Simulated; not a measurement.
`[GaH2][CH2]N1C[SiH2]1`. Charge 0, multiplicity 1.

Cartesian coordinates in Å:
```
Ga 0.656 1.994 -0.468
C -0.933 0.785 -0.440
N -0.740 -0.571 -0.001
C -0.074 -0.912 1.265
Si 0.287 -1.907 -0.235
H 2.114 1.438 -0.252
H 0.460 3.526 -0.780
H -1.726 1.260 0.153
H -1.321 0.775 -1.467
H -0.727 -1.222 2.081
H 0.717 -0.225 1.593
H 1.623 -1.740 -0.859
H -0.337 -3.201 -0.591
```

Problem. List the harmonic frequencies (cm⁻¹, unscaled) at PBE0-D4/def2-TZVP. (An estimate is asked.)

Solution. Computed: 65, 104, 126, 210, 297, 403, 462, 510, 583, 624, 629, 690, 725, 748, 753, 813, 903, 991, 1072, 1099, 1218, 1251, 1307, 1433, 1467, 1938, 1944, 2227, 2247, 3002, 3017, 3046, 3122.

Problem. Is this a minimum?

Solution. Yes, all 33 modes are real.

Problem. Give the ideal-gas thermochemistry at 298.15 K and 1 bar (rigid rotor, harmonic oscillator; point group C1, symmetry number 1).

Solution. Zero-point energy 233.4 kJ/mol; H(298) − E = 256.7 kJ/mol; entropy 370.3 J/(mol·K), of which translation 170.8, rotation 117.6, vibration 81.9; G(298) − E = 146.3 kJ/mol. Modes under 100 cm⁻¹ are hindered rotations or soft bends, so the harmonic entropy is rough.

Problem. Rotational constants (cm⁻¹)?

Solution. 0.2089, 0.03798, 0.03668.

Wall times of runs on this molecule (13 atoms): PBE0-D4/def2-TZVP relaxation, 1.7 min; PBE0-D4/def2-TZVP vibrational analysis, 5.5 min. They ran on 4 threads of Arm Neoverse V1. The hosts were shared, and the program was a development build.
